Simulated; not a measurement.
Values are calculated unless marked as measured or tabulated.
Th+, 89 electrons, occupied as [Rn] 6d1 7s2.

Level of theory: Dirac Kohn-Sham, PW91, spin-unpolarised, spherical densities, point nucleus; open shells fill j = l - 1/2 first (a radial shooting solver on a logarithmic mesh with Libxc functionals).

Energy parts (eV):
total: -722149.92
kinetic: 875991.74
electron-nucleus: -1855138.03
Hartree: 269555.75
exchange-correlation: -12559.38

Orbitals (lengths in bohr, moments of r in powers of bohr; <r^-3> diverges for s and p1/2):
| orbital | occ. | eigenvalue (eV) | <r^-3> | <r^4> |
|---|---|---|---|---|
| 1s1/2 | 2 | -109832.1 | - | 2.195e-07 |
| 2s1/2 | 2 | -20349.49 | - | 0.00003014 |
| 2p1/2 | 2 | -19604.65 | - | 0.00001737 |
| 2p3/2 | 4 | -16168.96 | 32630 | 0.00003171 |
| 3s1/2 | 2 | -5104.340 | - | 0.001074 |
| 3p1/2 | 2 | -4766.981 | - | 0.0009160 |
| 3p3/2 | 4 | -3980.043 | 8015 | 0.001421 |
| 3d3/2 | 4 | -3443.161 | 1423 | 0.0009055 |
| 3d5/2 | 6 | -3281.787 | 1108 | 0.001028 |
| 4s1/2 | 2 | -1288.505 | - | 0.02212 |
| 4p1/2 | 2 | -1137.762 | - | 0.02270 |
| 4p3/2 | 4 | -934.9274 | 2086 | 0.03398 |
| 4d3/2 | 4 | -694.0531 | 345.2 | 0.03627 |
| 4d5/2 | 6 | -656.5644 | 262.0 | 0.04062 |
| 4f5/2 | 6 | -340.6313 | 63.48 | 0.04569 |
| 4f7/2 | 8 | -331.0745 | 59.58 | 0.04832 |
| 5s1/2 | 2 | -289.3776 | - | 0.4165 |
| 5p1/2 | 2 | -232.0537 | - | 0.5088 |
| 5p3/2 | 4 | -185.5549 | 476.4 | 0.7681 |
| 5d3/2 | 4 | -101.8801 | 64.06 | 1.362 |
| 5d5/2 | 6 | -95.0419 | 48.01 | 1.542 |
| 6s1/2 | 2 | -52.9979 | - | 9.817 |
| 6p1/2 | 2 | -36.4211 | - | 15.83 |
| 6p3/2 | 4 | -28.4621 | 79.30 | 25.78 |
| 7s1/2 | 2 | -10.0906 | - | 346.5 |
| 6d3/2 | 1 | -9.8552 | 6.009 | 133.6 |
| 6d5/2 | 0 | -9.2268 | 4.372 | 157.2 |
| 7p1/2 | 0 | -6.6803 | - | 751.3 |
| 7p3/2 | 0 | -5.6710 | 10.25 | 1156 |

The highest occupied level is 6d3/2 at -9.855 eV. Summed over all electrons, <r^2> = 88.92 bohr^2, which gives a Langevin (diamagnetic) susceptibility term of -70.4 x 10^-6 cm^3/mol. For comparison, the ionisation energy in NIST's Atomic Spectra Database is 12.1 eV (measured). In exact Kohn-Sham theory the highest level is minus the ionisation energy, but local and semilocal functionals leave it too shallow, through self-interaction and a potential that decays too fast; potentials with the right tail come closer.

Beside tabulated values, note that spin-unpolarised runs miss the spin-polarisation part of the exchange energy of open shells.

The run behind this took 0.28 s of wall time on one thread (processor not recorded).
